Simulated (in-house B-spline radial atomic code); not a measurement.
# CAM-B3LYP excitations of neutral nobelium

Method: CAM-B3LYP. Computed with an all-electron radial atomic-structure program (B-spline basis): linear response of the closed shell [Rn] 5f14 7s2 with the functional's adiabatic kernel; scalar-relativistic (spin-free one-electron X2C), finite nucleus, no spin-orbit coupling, no double excitations, S, P, D and F terms only; shells from n = 5 respond. Only terms of natural parity with L up to 3 were computed.

Spin-orbit coupling is strong here, so these LS terms don't match observed levels.

Command:
```bash
python run_td.py task.json out
```
Settings (radii: box in bohr, nucleus in fm):
```
Z                        102
electrons                102
configuration            [Rn] 5f14 7s2
hamiltonian              x2c
method                   camb3lyp
box_radius               75
rms_radius               5.89892
intervals                76
```

Time taken, with all properties: 10 s on 1 thread of Arm Neoverse N1, with other jobs on the host.

The lowest states, in the order of their Tamm-Dancoff energies; the method's threshold (minus the highest occupied level) is 5.642 eV. Labels give the largest channel, * marks a mixed state, and oscillator strengths are full-response dipole values. Semilocal kernels can invert the small singlet-triplet splittings of Rydberg terms. Energies in eV:

| state | full response | Tamm-Dancoff | oscillator strength |
| --- | --- | --- | --- |
| 7s → 7p 3P | 2.891 | 2.933 | - |
| 7s → 6d 3D | ? | ? | - |
| 7s → 7p 1P | 3.667 | 3.728 | 1.61 |
| 7s → 6d 1D | 4.107 | 4.143 | - |
| 7s → 8s 3S | 4.195 | 4.197 | - |
| 7s → 8s 1S | 4.332 | 4.343 | - |
| 7s → 8p 3P | 4.811 | 4.814 | - |
| 7s → 8p 1P | ? | ? | ? |
| 7s → 7d 3D | 4.977 | 4.979 | - |
| 7s → 7d 1D | 5.005 | 5.011 | - |
| 7s → 9s 3S | 5.033 | 5.033 | - |
| 7s → 9s 1S | 5.072 | 5.075 | - |

**Question.** Where does 7s → 6d 3D lie?

**Answer.** At 3.454 eV in full response, 3.485 eV in Tamm-Dancoff.

**Question.** Where does 7s → 8p 1P lie?

**Answer.** At 4.886 eV in full response, 4.895 eV in Tamm-Dancoff, oscillator strength 0.136.

**Question.** How large is the singlet-triplet splitting of 7s → 7p (P terms) in Tamm-Dancoff?

**Answer.** 0.795 eV, from the unrounded values.

**Question.** What polarisabilities and dispersion coefficient does the method give?

**Answer.** Dipole 110.4 bohr³, quadrupole 2035 bohr⁵, C6 1496 hartree·bohr⁶ for two such species. Recommended dipole value: 110 ± 6 bohr³ (Schwerdtfeger and Nagle, table of static dipole polarizabilities (2023 update)), which includes relativity and correlation.
